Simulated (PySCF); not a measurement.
Isomers of C7H13FO, mass 132.095 u with the commonest isotopes. Method used: PBE0/pcSseg-1 in PySCF (dipole) on a GFN2-xTB geometry, gas phase. One conformer each, none proved a minimum here; rigid rotors.

Question: Order these by radius of gyration √(Σ m r²/M), smallest first.
A. `[CH3:1][C@@H:2]1[O:3][C:4]([CH3:5])([CH3:6])[CH2:7][C@@H:8]1[F:9]` with C1–C2–O3–C4 -115°, C2–O3–C4–C5 -146°, O3–C4–C7–C8 32°, C4–C7–C8–F9 94°
B. `[CH3:1][C:2]([CH3:3])([CH3:4])[CH2:5][CH2:6][C:7](=[O:8])[F:9]` with C2–C5–C6–C7 81°, C5–C6–C7–O8 35°
C. `[CH3:1][CH:2]([CH3:3])[C:4]([CH3:5])([CH3:6])[C:7](=[O:8])[F:9]` with C1–C2–C4–C5 -59°, C2–C4–C7–O8 -124°
D. `[CH3:1][CH2:2][CH2:3][C:4]([CH3:5])([CH3:6])[C:7](=[O:8])[F:9]` with C1–C2–C3–C4 175°, C2–C3–C4–C5 61°, C3–C4–C7–O8 124°

Answer: A (1.936 Å), C (1.988 Å), D (2.118 Å), B (2.194 Å).

Question: Order these by rotational constant C, largest first.
A. `[CH3:1][C@@H:2]1[O:3][C:4]([CH3:5])([CH3:6])[CH2:7][C@@H:8]1[F:9]` with C1–C2–O3–C4 -115°, C2–O3–C4–C5 -146°, O3–C4–C7–C8 32°, C4–C7–C8–F9 94°
B. `[CH3:1][CH2:2][CH2:3][C:4]([CH3:5])([CH3:6])[C:7](=[O:8])[F:9]` with C1–C2–C3–C4 175°, C2–C3–C4–C5 61°, C3–C4–C7–O8 124°
C. `[CH3:1][C:2]([CH3:3])([CH3:4])[CH2:5][CH2:6][C:7](=[O:8])[F:9]` with C2–C5–C6–C7 81°, C5–C6–C7–O8 35°
D. `[CH3:1][C@@H:2]([F:3])[CH2:4][C@:5]1([CH3:6])[CH2:7][CH2:8][O:9]1` with C1–C2–C4–C5 163°, C2–C4–C5–C6 66°

Answer: A (1210 MHz), B (1027 MHz), C (907.2 MHz), D (876.9 MHz).

Question: Order these by dipole moment, smallest first.
A. `[CH3:1][C@@H:2]1[O:3][C:4]([CH3:5])([CH3:6])[CH2:7][C@@H:8]1[F:9]` with C1–C2–O3–C4 -115°, C2–O3–C4–C5 -146°, O3–C4–C7–C8 32°, C4–C7–C8–F9 94°
B. `[CH3:1][C:2]([CH3:3])([CH3:4])[CH2:5][CH2:6][C:7](=[O:8])[F:9]` with C2–C5–C6–C7 81°, C5–C6–C7–O8 35°
C. `[CH3:1][C@@H:2]([F:3])[CH2:4][C@:5]1([CH3:6])[CH2:7][CH2:8][O:9]1` with C1–C2–C4–C5 163°, C2–C4–C5–C6 66°
D. `[CH3:1][CH:2]([CH3:3])[C:4]([CH3:5])([CH3:6])[C:7](=[O:8])[F:9]` with C1–C2–C4–C5 -59°, C2–C4–C7–O8 -124°

Answer: A (1.39 D), C (2.48 D), B (3.05 D), D (3.20 D).

```tsv
SMILES	point group	Ia (u·Å²)	Ib (u·Å²)	Ic (u·Å²)	κ	μa (D)	μb (D)	μc (D)
CC(C)(C)CCC(=O)F	C1	180.11	535.10	557.08	-0.96	2.27	1.48	1.39
C[C@@H]1OC(C)(C)C[C@@H]1F	C1	205.53	367.31	417.52	-0.73	0.43	0.69	1.13
CC(C)C(C)(C)C(=O)F	C1	241.16	389.01	413.77	-0.82	2.98	1.15	0.26
C[C@@H](F)C[C@]1(C)CCO1	C1	168.52	507.93	576.33	-0.89	0.05	1.76	1.75
CCCC(C)(C)C(=O)F	C1	251.89	441.22	492.08	-0.76	1.53	2.53	0.95
```

Time and hardware: 5 timed runs behind this (PBE0/pcSseg-1 NMR shielding; inputs of 22 atoms) needed 35 s to 2.4 min of wall time each (median 54 s), on one thread of various Arm Neoverse processors (where recorded). Some hosts were shared, so the times are rough.
